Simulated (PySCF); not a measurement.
## Exercise with solution: oscillator strength and radiative lifetime

Ga(H)2(Cl)(NH3) (ClGaH5N), SMILES N.[Cl][GaH2] (of its parts, which are bonded in the computed structure), neutral, multiplicity 1.

Geometry optimised at PBE0-D3(BJ)/def2-SVP.

TDDFT-CAM-B3LYP/def2-SVPD in PySCF puts the first singlet state with f over 0.02 at 7.23 eV (vertical), with the transition dipole (0.504, 0.501, 0.000) in atomic units.

### Question
Find the oscillator strength, the wavelength and the radiative lifetime that this transition would have in vacuum if emission retraced absorption.

### Answer

|μ|² = 0.5050 au, so |μ| = 1.81 D. ΔE = 7.23/27.211 = 0.2657 hartree. f = (2/3) ΔE |μ|² = 0.089 (the program prints 0.089).
λ = 1239.84/7.23 = 171 nm; ν = 58314 cm⁻¹.
Einstein's coefficient A = 0.6670 ν² f s⁻¹ (ν in cm⁻¹) = 2.0e8 s⁻¹, so τ = 1/A = 4.9 ns. This state is S3; the lower singlets have f = 0.009, 0.017. The figure is the radiative limit of this one transition; relaxation, internal conversion, crossing to triplets and a medium change what is measured.
